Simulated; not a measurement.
`[SiH3][C@@H]1N[Si@H]1Cl` + `C[S][Mg][OH]` → `C[S][Mg][O][SiH3]` + `Cl[SiH]1CN1`  (ligand exchange at the Si–C bond)

Calculated with an electronic-structure code (gas phase, PBE0-D4/def2-TZVP geometries, no zero-point term in ΔE). CCSD(T)/CBS is the MP2 limit (def2-TZVPP, def2-QZVPP) plus CCSD(T) − MP2 in def2-TZVPP, frozen cores. Functionals use def2-TZVPP. For Mg outer-core shells are correlated without core-valence functions, which leaves a few kJ/mol of doubt a bond. Each species was taken in one conformer, which may not be the lowest.

`[SiH3][C@@H]1N[Si@H]1Cl`:

```xyz
11

Si   -0.376    1.637   -0.490
C    -0.502   -0.157   -0.013
N     0.222   -0.518    1.289
Si    0.856   -1.373   -0.031
Cl    0.388   -3.336   -0.339
H    -1.110    2.506    0.471
H     1.053    2.047   -0.503
H    -0.952    1.835   -1.849
H    -1.480   -0.626   -0.149
H    -0.353   -0.868    2.041
H     2.254   -1.145   -0.428
```

`C[S][Mg][OH]`:

```xyz
8

C    -1.253   -0.716   -0.995
S     0.470   -1.267   -0.736
Mg    1.306    0.278    0.722
O     1.897    1.467    1.876
H    -1.708   -1.417   -1.695
H    -1.831   -0.736   -0.071
H    -1.302    0.281   -1.434
H     2.420    2.110    2.335
```

`C[S][Mg][O][SiH3]`:

Cartesian coordinates in Å:
```
C 0.792 -2.101 -2.281
S -0.825 -1.249 -2.256
Mg -0.708 0.067 -0.401
O -0.605 1.097 1.058
Si -0.522 2.029 2.371
H 1.621 -1.400 -2.379
H 0.791 -2.750 -3.156
H 0.939 -2.723 -1.398
H -0.303 1.215 3.603
H 0.602 3.006 2.273
H -1.780 2.808 2.565
```

`Cl[SiH]1CN1`:

Cartesian coordinates in Å:
```
Cl 1.943 -0.192 -1.644
Si 0.711 0.574 -0.202
C -0.980 -0.085 -0.074
N 0.032 -0.410 0.994
H 1.200 1.912 0.164
H -1.848 0.465 0.282
H -1.238 -0.889 -0.764
H 0.180 -1.374 1.243
```

CCSD(T)/CBS gives -119.1 kJ/mol.

**Question.** Another level gave -117.5 kJ/mol. Which?
A. r2SCAN-D4/def2-TZVPP
B. CAM-B3LYP/def2-TZVPP
C. PBE/def2-TZVPP
D. PBE-D4/def2-TZVPP

**Answer.** A. r2SCAN-D4 -117.5, PBE -108.9, PBE-D4 -104.7, CAM-B3LYP -125.7 kJ/mol.

Largest T1 diagnostic among the species: 0.012.

The D4 term adds +6.7 kJ/mol with B3LYP and +3.7 kJ/mol with PBE0; it sums over pairs of atoms, weighted by their polarisabilities, and B3LYP, whose exchange is more repulsive, gets the larger term. Leaving LDA and LC-ωPBE aside and taking each functional with its dispersion term where it has one, the values, not all of them listed here, spread over 22.3 kJ/mol, from BHLYP-D4 to revPBE-D4. LDA lies +3.4 kJ/mol from PBE without D4. In def2-TZVPP, CCSD(T) changes the Hartree–Fock value by +23.0 kJ/mol (the triples alone add +3.5 kJ/mol) and MP2 changes it by +24.3 kJ/mol.

B3LYP here is the variant with VWN-RPA as its local correlation; programs differ in this.

CCSD(T)/CBS has its own doubt, a few kJ/mol and more with outer-core shells, so smaller differences from it don't rank the levels.

Wall-clock times of runs on species here (8 to 11 atoms): revPBE-D4/def2-TZVPP single point (4 runs), 2.2 to 3.6 s each on 2 to 4 threads; LC-wPBE/def2-TZVPP single point (3 runs), 2.7 to 5 s each on 2 to 4 threads; PBE0-D4/def2-TZVPP single point (4 runs), 2.8 to 6 s each on 2 to 4 threads; r2SCAN-D4/def2-TZVPP single point (4 runs), 5.5 to 7.5 s each on 2 to 4 threads; PBE0-D4/def2-TZVP relaxation (4 runs), 26 to 61 s each on 2 to 4 threads, plus one NVIDIA H100 GPU for one of the runs; PBE0-D4/def2-TZVP vibrational analysis (4 runs), 80 s to 2.9 min each on 2 to 4 threads, plus one NVIDIA H100 GPU for one of the runs. They ran on various AMD EPYC, Arm Neoverse and Intel Xeon processors (where recorded). Some hosts and some GPUs were shared, and the program was a development build.
